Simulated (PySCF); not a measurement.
Members of one series of related molecules.

All values: PBE0/pcSseg-1 (PySCF) at GFN2-xTB geometries, gas phase, one conformer each.

Question: Rank by HOMO energy, lowest first.
A. `CC[Si@@H](O[SiH3])[Si@@H](C)P`
B. `O([SiH3])[Si@H]([Si@@H](C)P)C=O`
C. `CC(=O)[Si@@H](O[SiH3])[Si@H](C)P`
D. `C=C[Si@@H](O[SiH3])[Si@H](C)P`

Answer: D (-7.26 eV), A (-7.10 eV), B (-6.85 eV), C (-6.60 eV).

Question: Rank by dipole moment, lowest first.
A. `[CH3:1][Si@H:2]([PH2:3])[SiH2:4][O:5][SiH3:6]` with C1–Si2–P3–H -171° and -79°, C1–Si2–Si4–O5 -66°
B. `[CH3:1][O:2][Si@@H:3]([O:4][SiH3:5])[Si@@H:6]([CH3:7])[PH2:8]` with C1–O2–Si3–O4 47°, O2–Si3–O4–Si5 76°, O2–Si3–Si6–C7 80°, Si3–Si6–P8–H -136° and -44°
C. `[CH:1]#[C:2][Si@@H:3]([O:4][SiH3:5])[Si@@H:6]([CH3:7])[PH2:8]` with C2–Si3–O4–Si5 52°, C2–Si3–Si6–C7 -104°, Si3–Si6–P8–H 51° and 143°
D. `[CH3:1][Si@H:2]([PH2:3])[SiH:4]([O:5][SiH3:6])[O:7][SiH3:8]` with C1–Si2–P3–H -79° and -172°, C1–Si2–Si4–O5 11°, Si2–Si4–O5–Si6 -94°, Si2–Si4–O7–Si8 88°
E. `[CH3:1][Si@@H:2]([PH2:3])[Si@@H:4]([OH:5])[O:6][SiH3:7]` with C1–Si2–P3–H 76° and 169°, C1–Si2–Si4–O5 -2°, Si2–Si4–O5–H 163°, Si2–Si4–O6–Si7 29°
F. `[CH2:1]=[CH:2][Si@@H:3]([O:4][SiH3:5])[Si@H:6]([CH3:7])[PH2:8]` with C1–C2–Si3–O4 -4°, C2–Si3–O4–Si5 44°, C2–Si3–Si6–C7 124°, Si3–Si6–P8–H -160° and -67°

Answer: C (0.36 D), F (0.91 D), A (1.10 D), B (1.67 D), D (1.88 D), E (2.23 D).

All values together:

| SMILES | change | formula | μ (D) | HOMO (eV) | LUMO (eV) | lowest IAO charge (e) | highest IAO charge (e) | lowest Hirshfeld charge (e) | highest Hirshfeld charge (e) |
| --- | --- | --- | --- | --- | --- | --- | --- | --- | --- |
| C[Si@H](P)[SiH2]O[SiH3] | parent | CH11OPSi3 | 1.10 | -7.10 | -0.61 | -0.895 (O) | +0.891 (Si) | -0.306 (O) | +0.395 (Si) |
| CC[Si@@H](O[SiH3])[Si@@H](C)P | H on Si replaced by C2H5 | C3H15OPSi3 | 1.04 | -7.10 | -0.58 | -0.887 (O) | +0.884 (Si) | -0.305 (O) | +0.385 (Si) |
| C[Si@H](P)[SiH](O[SiH3])O[SiH3] | H on Si replaced by OSiH3 | CH13O2PSi4 | 1.88 | -7.05 | -0.51 | -0.889 (O) | +1.083 (Si) | -0.306 (O) | +0.394 (Si) |
| CC(=O)[Si@@H](O[SiH3])[Si@H](C)P | H on Si replaced by COCH3 | C3H13O2PSi3 | 3.65 | -6.60 | -1.08 | -0.893 (O) | +0.882 (Si) | -0.303 (O) | +0.396 (Si) |
| CO[Si@@H](O[SiH3])[Si@@H](C)P | H on Si replaced by OCH3 | C2H13O2PSi3 | 1.67 | -7.13 | -0.51 | -0.890 (O) | +1.076 (Si) | -0.306 (O) | +0.388 (Si) |
| C[Si@@H](P)[Si@@H](O)O[SiH3] | H on Si replaced by OH | CH11O2PSi3 | 2.23 | -7.05 | -0.22 | -0.892 (O) | +1.085 (Si) | -0.309 (O) | +0.392 (Si) |
| C[Si@@H](P)[Si@H](P)O[SiH3] | H on Si replaced by PH2 | CH12OP2Si3 | 1.53 | -7.19 | -0.63 | -0.889 (O) | +0.886 (Si) | -0.307 (O) | +0.393 (Si) |
| C#C[Si@@H](O[SiH3])[Si@@H](C)P | H on Si replaced by ethynyl | C3H11OPSi3 | 0.36 | -7.30 | -0.95 | -0.886 (O) | +0.897 (Si) | -0.301 (O) | +0.395 (Si) |
| C=C[Si@@H](O[SiH3])[Si@H](C)P | H on Si replaced by vinyl | C3H13OPSi3 | 0.91 | -7.26 | -0.57 | -0.885 (O) | +0.890 (Si) | -0.301 (O) | +0.390 (Si) |
| C[Si@@H](P)[Si@H](C=O)O[SiH3] | H on Si replaced by CHO | C2H11O2PSi3 | 2.01 | -6.85 | -1.58 | -0.891 (O) | +0.882 (Si) | -0.306 (O) | +0.390 (Si) |
| CC#C[Si@@H](O[SiH3])[Si@@H](C)P | H on Si replaced by propynyl | C4H13OPSi3 | 2.44 | -7.00 | -0.74 | -0.887 (O) | +0.888 (Si) | -0.304 (O) | +0.388 (Si) |

Conformers: `[CH3:1][Si@H:2]([PH2:3])[SiH2:4][O:5][SiH3:6]` with C1–Si2–P3–H -171° and -79°, C1–Si2–Si4–O5 -66°; `[CH3:1][CH2:2][Si@@H:3]([O:4][SiH3:5])[Si@@H:6]([CH3:7])[PH2:8]` with C1–C2–Si3–O4 175°, C2–Si3–O4–Si5 148°, C2–Si3–Si6–C7 138°, Si3–Si6–P8–H -51° and 42°; `[CH3:1][Si@H:2]([PH2:3])[SiH:4]([O:5][SiH3:6])[O:7][SiH3:8]` with C1–Si2–P3–H -79° and -172°, C1–Si2–Si4–O5 11°, Si2–Si4–O5–Si6 -94°, Si2–Si4–O7–Si8 88°; `[CH3:1][C:2](=[O:3])[Si@@H:4]([O:5][SiH3:6])[Si@H:7]([CH3:8])[PH2:9]` with C1–C2–Si4–O5 -3°, C2–Si4–O5–Si6 167°, C2–Si4–Si7–C8 -164°, Si4–Si7–P9–H 51° and -42°; `[CH3:1][O:2][Si@@H:3]([O:4][SiH3:5])[Si@@H:6]([CH3:7])[PH2:8]` with C1–O2–Si3–O4 47°, O2–Si3–O4–Si5 76°, O2–Si3–Si6–C7 80°, Si3–Si6–P8–H -136° and -44°; `[CH3:1][Si@@H:2]([PH2:3])[Si@@H:4]([OH:5])[O:6][SiH3:7]` with C1–Si2–P3–H 76° and 169°, C1–Si2–Si4–O5 -2°, Si2–Si4–O5–H 163°, Si2–Si4–O6–Si7 29°; `[CH3:1][Si@@H:2]([PH2:3])[Si@H:4]([PH2:5])[O:6][SiH3:7]` with C1–Si2–P3–H -73° and -166°, C1–Si2–Si4–P5 -173°, Si2–Si4–P5–H 54° and -39°, Si2–Si4–O6–Si7 150°; `[CH:1]#[C:2][Si@@H:3]([O:4][SiH3:5])[Si@@H:6]([CH3:7])[PH2:8]` with C2–Si3–O4–Si5 52°, C2–Si3–Si6–C7 -104°, Si3–Si6–P8–H 51° and 143°; `[CH2:1]=[CH:2][Si@@H:3]([O:4][SiH3:5])[Si@H:6]([CH3:7])[PH2:8]` with C1–C2–Si3–O4 -4°, C2–Si3–O4–Si5 44°, C2–Si3–Si6–C7 124°, Si3–Si6–P8–H -160° and -67°; `[CH3:1][Si@@H:2]([PH2:3])[Si@H:4]([CH:5]=[O:6])[O:7][SiH3:8]` with C1–Si2–P3–H -87° and 180°, C1–Si2–Si4–C5 33°, Si2–Si4–C5–O6 57°, Si2–Si4–O7–Si8 -23°; `[CH3:1][C:2]#[C:3][Si@@H:4]([O:5][SiH3:6])[Si@@H:7]([CH3:8])[PH2:9]` with C3–Si4–O5–Si6 71°, C3–Si4–Si7–C8 68°, Si4–Si7–P9–H -50° and 43°.

Q: Give the shifts from the parent, `C[Si@H](P)[SiH2]O[SiH3]`.

A: 
| SMILES | change in μ (D) | change in HOMO (eV) | change in LUMO (eV) |
| --- | --- | --- | --- |
| CC[Si@@H](O[SiH3])[Si@@H](C)P | -0.06 | 0.00 | +0.03 |
| C[Si@H](P)[SiH](O[SiH3])O[SiH3] | +0.78 | +0.05 | +0.10 |
| CC(=O)[Si@@H](O[SiH3])[Si@H](C)P | +2.55 | +0.50 | -0.47 |
| CO[Si@@H](O[SiH3])[Si@@H](C)P | +0.57 | -0.03 | +0.10 |
| C[Si@@H](P)[Si@@H](O)O[SiH3] | +1.13 | +0.05 | +0.39 |
| C[Si@@H](P)[Si@H](P)O[SiH3] | +0.43 | -0.09 | -0.02 |
| C#C[Si@@H](O[SiH3])[Si@@H](C)P | -0.74 | -0.20 | -0.34 |
| C=C[Si@@H](O[SiH3])[Si@H](C)P | -0.19 | -0.16 | +0.04 |
| C[Si@@H](P)[Si@H](C=O)O[SiH3] | +0.91 | +0.25 | -0.97 |
| CC#C[Si@@H](O[SiH3])[Si@@H](C)P | +1.34 | +0.10 | -0.13 |

Time and hardware: 11 timed runs behind this (PBE0/pcSseg-1 NMR shielding; inputs of 17 to 23 atoms) took 31 s to 4.2 min of wall time each (median 1.9 min), on one thread of various Arm Neoverse and Intel Xeon processors. The hosts were shared with other jobs.
